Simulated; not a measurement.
`CO[CH2][ZnH]` + H–F → `[F][ZnH]` + dimethyl ether at 400 K and 1 bar (ligand exchange at a Zn–C bond).

Program: an electronic-structure code. Geometries: PBE0-D4/def2-TZVP. ΔE: electronic, gas phase. CBS: MP2 limit from def2 TZ/QZ plus the TZ coupled-cluster correction, frozen cores. This one scheme is used for every species. Scalar relativity is left out up to krypton. Each species was taken in one conformer, which may not be the lowest.

| species | CCSD(T)/CBS energy (Eh) | H − E (kJ/mol) | S (J/(mol·K)) |
| --- | --- | --- | --- |
| `CO[CH2][ZnH]` | -1933.21491 | 225.4 | 354.6 |
| H–F | -100.39570 | 36.5 | 182.2 |
| `[F][ZnH]` | -1878.79355 | 36.6 | 246.9 |
| `COC` | -154.86276 | 230.4 | 284.5 |

H − E and S are ideal-gas, rigid-rotor, harmonic terms from PBE0-D4/def2-TZVP, for one conformer and one mirror image of each species. 1 Eh = 2625.50 kJ/mol, R = 8.31446 J/(mol·K).

**Question.** By hand: ΔE, ΔH, ΔS and ΔG.

**Answer.** ΔE = (-1878.79355) + (-154.86276) − (-1933.21491) − (-100.39570) = -0.04570 Eh = -120.0 kJ/mol. Δ(H − E) = 36.6 + 230.4 − 225.4 − 36.5 = 5.1, so ΔH = -114.9 kJ/mol. ΔS = 246.9 + 284.5 − 354.6 − 182.2 = -5.4 J/(mol·K). ΔG = -114.9 − 400 × (-5.4)/1000 = -112.7 kJ/mol.

**Question.** By hand: the equilibrium constant, and the temperature at which ΔG would vanish if ΔH and ΔS stayed fixed.

**Answer.** log₁₀ K = −ΔG/(RT ln 10) = 14.7. ΔG = 0 at ΔH/ΔS = 21278 K, far beyond where these terms or the molecules hold.

The number of gas molecules stays the same, so ΔS is small and ΔH decides. A doubt of 5 kJ/mol in ΔE shifts log₁₀ K by 0.7 here. Other conformers and mirror images would add mixing entropy, several J/(mol·K) or more a flexible species. These are equilibria of isolated gas molecules and say nothing of rates. Largest T1 diagnostic: 0.018 (customary marks: 0.02 for closed shells, 0.045 for open ones).

Wall times of runs on species here (2 to 10 atoms): PBE0-D4/def2-TZVP relaxation (4 runs), 0.76 to 25 s each; PBE0-D4/def2-TZVP vibrational analysis (4 runs), 1.2 to 98 s each. They ran on 2 to 4 threads of various AMD EPYC and Arm Neoverse processors (where recorded). Some hosts were shared with other jobs. The program was a development build.
